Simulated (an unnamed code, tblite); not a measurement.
Cost and result up the ladder for cis-Si(SMe2)2F4 (C4H12F4S2Si) (23 atoms). Total charge 0; singlet. Geometry: PBE-D4/def2-SVP.

```xyz
23

Si   -0.640    0.710    0.169
S     0.763   -0.124   -1.784
C     1.543    1.442   -2.272
C    -0.539   -0.255   -3.043
H     0.774    2.237   -2.289
H     2.040    1.330   -3.254
H     2.284    1.675   -1.487
H    -1.167    0.655   -3.008
H    -0.088   -0.405   -4.043
H    -1.154   -1.129   -2.761
F    -1.457    1.079    1.563
S     0.430   -1.199    1.469
C    -1.070   -1.967    2.146
C     1.016   -0.274    2.917
H    -1.732   -1.174    2.542
H    -0.801   -2.705    2.925
H    -1.572   -2.466    1.298
H     0.211    0.403    3.261
H     1.331   -0.974    3.714
H     1.873    0.330    2.572
F    -1.210    1.879   -0.858
F    -1.643   -0.529   -0.343
F     0.804    1.461    0.565
```

The unnamed code on 4 threads of Arm Neoverse V2 on a shared host; xTB runs through tblite. Times are rough, summed over both states, and most runs start from the orbitals of an earlier one. B2PLYP/def2-TZVP serves as the yardstick here, not as an exact answer. The other state is a doublet.

The xTB rows come from tblite. Correlated methods freeze 23 core orbitals.

Correlated methods converge slowly with the basis.

Raw xTB energies of ions are shifted by several eV.

```csv
level,functions,wall time
GFN2-xTB,71,-
GFN1-xTB,83,-
PBE-D4/def2-TZVP (with forces),431,25 s
PBE0-D4/def2-TZVP,431,54 s
B2PLYP/def2-TZVP,431,1.8 min
```

Problem. Estimate what each level gives for the vertical IE (eV).

Solution. 
```tsv
level	vertical IE (eV)	difference from B2PLYP/def2-TZVP (eV)
GFN2-xTB	12.76	3.58
GFN1-xTB	13.95	4.77
PBE-D4/def2-TZVP (with forces)	8.62	-0.56
PBE0-D4/def2-TZVP	9.08	-0.10
B2PLYP/def2-TZVP	9.18	0.00
```
